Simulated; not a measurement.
`BSCO` + `[OH][Al]([OH])[F]` → `B[O][Al]([OH])[F]` + `OCS`  (ligand exchange at a B–S bond)

Calculated with an electronic-structure code (gas phase, PBE0-D4/def2-TZVP geometries, no zero-point term in ΔE). CBS: MP2 limit from def2 TZ/QZ plus the TZ coupled-cluster correction, frozen cores. DFT in def2-TZVPP. One conformer a species, not always the lowest.

`BSCO`:

Cartesian coordinates in Å:
```
B 0.113 -1.664 0.525
S -0.831 -0.722 -0.615
C 0.039 0.892 -0.670
O -0.624 1.890 0.032
H 1.089 -1.199 1.035
H -0.266 -2.770 0.757
H 0.062 1.202 -1.715
H 1.058 0.716 -0.314
H -0.638 1.655 0.965
```

`[OH][Al]([OH])[F]`:

```xyz
6

O    -0.096    0.683   -1.450
Al   -0.106   -0.111    0.031
O     1.048    0.313    1.176
F    -1.222   -1.279    0.352
H    -0.722    0.492   -2.145
H     1.099   -0.097    2.037
```

`B[O][Al]([OH])[F]`:

```xyz
8

B    -1.680    0.482    0.869
O    -0.579    0.017    0.273
Al    0.811   -0.547   -0.448
O     1.985    0.547   -0.936
F     0.994   -2.162   -0.664
H    -1.695    0.612    2.065
H    -2.640    0.763    0.199
H     2.803    0.288   -1.357
```

`OCS`:

```xyz
7

O    -0.859    0.657    0.613
C     0.107   -0.281    0.212
S     1.376    0.506   -0.782
H    -1.541    0.192    1.108
H     0.651   -0.705    1.065
H    -0.338   -1.103   -0.358
H     0.604    0.733   -1.857
```

```tsv
level	ΔE (eV)
B2PLYP	-0.30
CAM-B3LYP	-0.37
```

Q: What does CCSD(T)/CBS give? (An estimate is asked.)

A: Computed: -0.25 eV. The listed levels differ from it by -0.05, -0.12 eV.

Largest T1 diagnostic among the species: 0.014.

From r2SCAN to r2SCAN0 (25 % exact exchange), in def2-TZVPP and without D4, ΔE moves by −0.06 eV. At CCSD(T), def2-SVP lies −0.19 eV from the extrapolated value and def2-TZVPP −0.01 eV.

CCSD(T)/CBS has its own doubt, a few kJ/mol and more with outer-core shells, so smaller differences from it don't rank the levels.

Wall times of runs on species here (6 to 9 atoms): CCSD(T)/def2-SVP single point (4 runs), 0.7 to 4.2 s each; PBE0-D4/def2-TZVPP single point (4 runs), 1.2 to 3.4 s each; PBE0-D4/def2-TZVP relaxation (4 runs), 11 s to 1.8 min each; CCSD(T)/def2-TZVPP single point (4 runs), 12 s to 1.9 min each; PBE0-D4/def2-TZVP vibrational analysis (4 runs), 35 s to 2.1 min each. They ran on 2 threads of Arm Neoverse V1 or Intel Xeon Platinum 8488C (where recorded). Some hosts were shared with other jobs. The program was a development build.
